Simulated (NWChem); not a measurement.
|  | SMILES | formula | geometry optimised at |
|---|---|---|---|
| A | [Cr]([F])(=[O])(=[NH])[F] | CrNHOF2 | B3LYP/6-31G* (spherical d) |
| B | OB(O)[SiH2]F | BSiH4O2F | PBE-D3(BJ)/def2-SVP |
| C | B1(C=CCO1)F | C3H4BFO | B3LYP/6-31G* (spherical d) |
| D | [GaH]([O]C)[NH2] | CH6GaNO | B3LYP/6-31G* (spherical d) |

Task: Rank by dipole moment, lowest first, as NWChem gives it at Hartree-Fock/aug-cc-pVDZ. Flexible species stand in one conformer each, which need not be the lowest.

Result: D (2.03 D), B (2.89 D), C (3.42 D), A (4.37 D)
